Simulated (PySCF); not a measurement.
**`C#CC(=S)COCC=C`, C7H8OS**

Cartesian coordinates in Å; atom numbers follow the order of the lines, from 1:
```xyz
17

C     3.0576   -0.8611   -1.3515
C     2.6062   -0.1931   -0.4563
C     2.1386    0.5730    0.6167
S     3.1550    1.0844    1.7899
C     0.6677    0.8588    0.6707
O     0.1220    0.8929   -0.6246
C    -1.2750    0.6736   -0.6571
C    -1.6394   -0.7348   -0.2862
C    -2.5813   -1.0627    0.5777
H     3.4401   -1.4430   -2.1374
H     0.1974    0.0554    1.2649
H     0.4922    1.8072    1.2022
H    -1.7966    1.3924   -0.0085
H    -1.5579    0.8661   -1.6970
H    -1.0463   -1.4910   -0.7833
H    -2.8138   -2.0894    0.8034
H    -3.1734   -0.3167    1.0833
```

Level of theory: GIAO B97-2/pcSseg-1 magnetisability, rotational g tensor and spin-rotation constants, non-relativistic, gas phase (PySCF). Geometry: GFN2-xTB.

Question: Give the nuclear spin-rotation constants along the inertial axes (H = +C I·J) beside the isotropic shieldings.

Answer: Rotational constants 2.2877, 0.7079, 0.6194 GHz. A star marks the isotopologue with that one atom substituted, in its own axes.
| atom | isotope | Caa (kHz) | Cbb (kHz) | Ccc (kHz) | mean (kHz) | σ (ppm) |
| --- | --- | --- | --- | --- | --- | --- |
| H10 | 1H | -0.263 | 0.043 | -0.070 | -0.096 | 27.2 |
| H11 | 1H | -0.112 | -0.076 | 0.006 | -0.060 | 27.1 |
| H12 | 1H | -0.201 | 0.010 | -0.042 | -0.078 | 27.1 |
| H13 | 1H | -0.233 | 0.023 | -0.052 | -0.087 | 27.9 |
| H14 | 1H | -0.187 | -0.021 | -0.015 | -0.075 | 27.0 |
| H15 | 1H | -0.201 | 0.027 | -0.039 | -0.071 | 25.5 |
| H16 | 1H | -0.202 | -0.071 | 0.039 | -0.078 | 26.2 |
| H17 | 1H | -0.204 | 0.025 | -0.044 | -0.074 | 26.2 |
| C1 | 13C* | 0.709 | 0.156 | 0.188 | 0.351 | 77.5 |
| C2 | 13C* | 0.844 | 0.008 | 0.230 | 0.361 | 97.2 |
| C3 | 13C* | 1.248 | 0.491 | 0.121 | 0.620 | -52.5 |
| S4 | 33S* | 2.726 | 0.646 | 0.129 | 1.167 | -608.7 |
| C5 | 13C* | 0.526 | 0.180 | 0.156 | 0.287 | 100.3 |
| O6 | 17O* | -0.220 | -0.063 | -0.062 | -0.115 | 280.8 |
| C7 | 13C* | 0.430 | 0.178 | 0.151 | 0.253 | 111.0 |
| C8 | 13C* | 0.507 | 0.261 | 0.251 | 0.340 | 43.5 |
| C9 | 13C* | 0.433 | 0.233 | 0.240 | 0.302 | 61.8 |

For the geometry as given, no vibrational averaging.

Run time: the PySCF run behind this (17 atoms in its input) took 36 s (wall time) on one thread of Arm Neoverse V2, with a peak memory of 0.88 GiB. The host was shared with other jobs, which can slow a run.
